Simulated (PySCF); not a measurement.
H2BeClN (SMILES [NH2][Be][Cl]), singlet, geometry from GFN2-xTB (such geometries of metal compounds can be far from the true shape).

PySCF was given this input:
```python
from pyscf import gto, scf, dft
from pyscf.prop import polarizability

mol = gto.Mole()
mol.atom = '''
    Be   -0.26473718   -0.28052143    0.33857444
    Cl    0.65098546    0.68979872   -0.83255035
    N    -1.04236877   -1.10451722    1.33309351
    H    -1.29331053   -2.07581511    1.25266673
    H    -1.41791213   -0.79705694    2.21473698
'''
mol.basis = 'def2-svpd'
mol.verbose = 4
mol.build()

mf = dft.RKS(mol)
mf.xc = 'camb3lyp'
mf.kernel()
alpha = mf.Polarizability().polarizability()[2, 2]
print('alpha_zz =', alpha)
```

**Question.** What does this run give for the dipole moment, Mulliken (on the basis functions themselves) charges in atom order, total energy, polarisability along z?

**Answer.** 
| Item | Value |
|---|---|
| dipole moment | 2.10 D |
| Mulliken (on the basis functions themselves) charges in atom order | Be1 0.63, Cl2 -0.72, N3 0.38, H4 -0.15, H5 -0.15 |
| total energy | -530.8033 Eh |
| polarisability along z | 38.2 bohr³ |

The positive N and negative H are an artefact of Mulliken's partitioning with diffuse basis functions, not the real polarity of the N–H bonds.

**Question.** Roughly what does it cost on one core?

**Answer.** very roughly 21 core-seconds.
